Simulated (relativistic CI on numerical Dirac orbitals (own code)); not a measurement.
Calculated at this level of theory: Dirac-Coulomb-Breit CI, KLI orbitals optimised for each configuration, model QED (radiative potential, 1s self-energy scaled to tabulated hydrogen-like ionisation energies), unscaled Slater integrals (own radial code, finite nucleus).

Configurations in the expansion (outside the closed core [Kr]): 4d10 4f14 5s, 4d10 4f14 5p, 4d10 4f14 5d, 4d10 4f13 5s2, 4d10 4f14 5f, 4d10 4f14 5g, 4d10 4f13 5s 5p, 4d10 4f13 5s 5d, 4d10 4f14 6s, 4d9 4f14 5s2, 4d10 4f14 6p, 4d10 4f13 5s 5f, 4d10 4f14 6d, 4d9 4f14 5s 5p, 4d10 4f13 5s 6s, 4d10 4f14 6f, 4d10 4f14 7s. Double excitations out of closed p, d and f shells are left out; levels of such configurations are missing from the list, as are those of other unlisted configurations, and high levels can miss mixing partners.

At this charge energies of transitions that change n are usually good to better than 1 %, and those within a shell (Δn = 0) to a few per cent.

Outline of the computed level scheme of Md XLI. Lowest level of each configuration: 4d10 4f14 5s 2S_1/2 at 0.000 eV; 4d10 4f14 5p 2P°_1/2 at 88.220 eV; 4d10 4f13 5s2 2F°_7/2 at 266.244 eV; 4d10 4f13 5s 5p 4D_7/2 at 343.896 eV; 4d10 4f14 5d 2D_3/2 at 361.637 eV; 4d10 4f14 5f 2F°_5/2 at 551.719 eV; 4d10 4f13 5s 5d 4P°_5/2 at 621.999 eV; 4d10 4f14 6s 2S_1/2 at 643.166 eV.

Some strong electric-dipole decays among the lowest 45 levels: 4d10 4f14 6s 2S_1/2 → 4d10 4f14 5p 2P°_3/2 (4.1e+12 s⁻¹); 4d10 4f13 5s 5d 4H°_11/2 → 4d10 4f13 5s 5p 2G_9/2 (2.0e+12 s⁻¹); 4d10 4f14 5d 2D_3/2 → 4d10 4f14 5p 2P°_1/2 (2.0e+12 s⁻¹); 4d10 4f13 5s 5d 2P°_3/2 → 4d10 4f13 5s 5p 2D_5/2 (1.8e+12 s⁻¹); 4d10 4f13 5s 5p 2F_5/2 → 4d10 4f13 5s2 2F°_5/2 (1.7e+12 s⁻¹); 4d10 4f13 5s 5p 2F_7/2 → 4d10 4f13 5s2 2F°_7/2 (1.7e+12 s⁻¹); 4d10 4f13 5s 5p 2G_7/2 → 4d10 4f13 5s2 2F°_5/2 (1.6e+12 s⁻¹); 4d10 4f13 5s 5p 2G_9/2 → 4d10 4f13 5s2 2F°_7/2 (1.6e+12 s⁻¹).

LS names give the leading component of a level, which can be under half, so a name can repeat, a term be missing and a line seem to break the LS rules.

Time and hardware: the run behind this took 1.7 s (wall time) on one thread of AMD EPYC 7R43 (Zen 3). The host was shared with other jobs.
